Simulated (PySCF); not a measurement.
# Dipole moment and polarisability of cis-Ru(CN)2(CO)4

Species: cis-Ru(CN)2(CO)4, C₆N₂O₄Ru (singlet state).
Structure used (PBE0-D3(BJ)/def2-SVP), in Å, numbered top down from 1:
```xyz
13
C6N2O4Ru angstrom
Ru    -0.108   -0.003   -0.111
C     -0.108   -0.021    1.930
N     -0.150   -0.032    3.091
C      0.021    0.015   -2.068
O      0.124    0.027   -3.195
C      1.933    0.000   -0.063
N      3.094   -0.001   -0.074
C     -2.067   -0.007   -0.026
O     -3.196   -0.011    0.053
C      0.047    1.943    0.065
O      0.187    3.053    0.216
C      0.054   -1.952    0.035
O      0.199   -3.063    0.170
```

Level: CAM-B3LYP/def2-SVPD (PySCF), static field, nuclei fixed, core orbitals frozen in the response. The polarisability tensor in these axes (au):

```
x   120.74   0.02  -3.31
y     0.02 112.72  -0.15
z    -3.31  -0.15 120.59
```

Diagonalise the tensor; give its mean and Δα, where Δα² is half the sum of the squared differences of the eigenvalues.

Principal values 112.72, 117.35 and 123.98 au; mean 118.02 au = 17.49 Å³ = 19.46 × 10⁻⁴⁰ C²·m²/J; Δα = 9.80 au (8 % of the mean).

What is the dipole moment, and where does it point?

(-5.78, 0.04, -5.92) D, 8.27 D in size, pointing from the negative to the positive side. Measured along this direction, the outermost atoms are N7 and N3 at the negative end and O5 and O9 at the positive end.

Refractivity n − 1 of an ideal gas of it at 298.15 K and 1 atm, from the electronic α?

N = p/kT = 2.4615 × 10¹⁹ cm⁻³, so n − 1 = 2π × N × 17.49 × 10⁻²⁴ cm³ = 2705 × 10⁻⁶ at long wavelengths, for an ideal gas.

Find the Langevin capture rate constant for NH4+ (18.034 u) meeting this molecule (265.890 u), k = 2.342 × 10⁻⁹ cm³/s × √(α in Å³ / reduced mass in u).

The reduced mass is 16.89 u, so k = 2.38 × 10⁻⁹ cm³/s. The formula leaves out the permanent dipole, which adds to the capture rate.

Sum over states: ᾱ = Σ f/ω², ω in Eh. What share falls to these 10 lowest TDDFT singlets (eV, f)? 5.43, 0.0079; 5.44, 0.0046; 5.58, 0.0000; 5.68, 0.0000; 5.77, 0.0014; 5.78, 0.0000; 5.98, 0.0000; 5.98, 0.0426; 6.02, 0.0001; 6.03, 0.0000.

They add up to 1.23 au, 1.0 % of the 118.02 au; the largest single term is 0.88 au, from the state at 5.98 eV. Terms in order: 0.20, 0.12, 0.00, 0.00, 0.03, 0.00, 0.00, 0.88, 0.00, 0.00 au. Higher excitations give the rest. The strengths listed sum to 0.057.

Along which axes do the principal values lie, and how far do the nuclei extend along each?

Largest value along (0.71, 0.01, -0.70), where the nuclei span 4.65 Å; middle along (0.70, -0.02, 0.71), 4.31 Å; least along (0.01, 1.00, 0.02), 6.11 Å. The strongest response doesn't lie along the longest of the three spans.

Molar refractivity from α?

Lorentz–Lorenz: R = (4π/3)N_A α = 2.5225 cm³/(mol·Å³) × 17.49 Å³ = 44.1 cm³/mol, in the limit of long wavelengths.

Geometry: PBE0-D3(BJ)/def2-SVP; no solvent, vibrations or thermal averaging. Atoms past krypton carry effective core potentials; spin–orbit coupling is left out.

The TDDFT CAM-B3LYP/def2-SVPD run behind this (13 atoms in its input) took 5.7 min of wall time on one thread of Arm Neoverse N1, with a peak memory of 1.7 GiB. The host was shared with other jobs.
